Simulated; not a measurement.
U4+, configuration [Rn] 5f2. All-electron calculation, scalar-relativistic Kohn-Sham, LDA (Slater exchange, Perdew-Wang correlation), spin-polarised, spherical densities, finite nucleus; open shells are filled with parallel spins first (spin-orbit coupling, left out, can overturn this in heavy ions); Fermi nuclear charge, rms radius 5.8571 fm. Program: a radial shooting solver on a logarithmic mesh with Libxc functionals.

Local quantities along the radius. ELF = 1/(1 + alpha^2) is the electron localisation function; alpha = (tau - tau_W)/tau_unif compares the Pauli kinetic energy density with that of the uniform gas (summed over spins). tau is taken from the large components.

r (bohr)    ELF    alpha
0.001311  0.999  0.02410
0.001749  0.999  0.02881
0.002352  0.999  0.03643
0.003137  0.998  0.04877
0.004217  0.995  0.07147
0.005624  0.987   0.1145
0.007562  0.958   0.2097
0.01009   0.849   0.4218
0.01356   0.563   0.8807
0.01809   0.346    1.375
0.02432   0.421    1.174
0.03269   0.668   0.7046
0.0436    0.738   0.5964
0.05862   0.520   0.9603
0.07819   0.355    1.347
0.1051    0.613   0.7941
0.1402    0.676   0.6927
0.1885    0.328    1.431
0.2514    0.522   0.9563
0.338     0.711   0.6377
0.4508    0.411    1.197
0.6061    0.440    1.129
0.8085    0.637   0.7545
1.087     0.392    1.246
1.461     0.526   0.9501
1.949     0.674   0.6956
2.621     0.367    1.313
3.495     0.028    5.877
4.699     0.000    74.30

On this mesh the ELF has minima near r = 0.018, 0.078, 0.19, 0.52, 1.1 bohr, which separate the shells, and maxima near 0.044 (0.74), 0.12 (0.70), 0.34 (0.71), 0.81 (0.64), 1.9 (0.67).

The calculation behind this took 0.41 s on one thread (processor not recorded).
